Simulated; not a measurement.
The input:
Input:
```yaml
crystal:
  periodic: [false, false, false]
  atoms:
    - {symbol: C, position_ang: [0.03918329, 0.57726037, 0.02256172]}
    - {symbol: N, position_ang: [0.01386466, -0.79320152, 0.08399166]}
    - {symbol: H, position_ang: [-1.49987961, 1.45497082, 0.02199694]}
    - {symbol: H, position_ang: [-0.49443487, -1.14362403, -0.75261679]}
    - {symbol: H, position_ang: [0.57583997, 0.97766943, 0.90352376]}
    - {symbol: H, position_ang: [0.57330122, 1.09240237, -0.89640406]}
basis:
  gaussian:
    orbitals: def2-SVP
hamiltonian:
  xc: pbe
total_charge: -1
scf: {lower_state_search: standard}
magnetization: {spin_polarized: true}
```

Question: Estimate the number of basis functions that PBE/def2-SVP run with an electronic-structure code returns for this input.

Answer: 48

Question: Estimate the total energy that PBE/def2-SVP returns for this input.

Answer: -94.9453 Eh

A gas-phase anion may not be bound at this level; its values then depend on the basis.
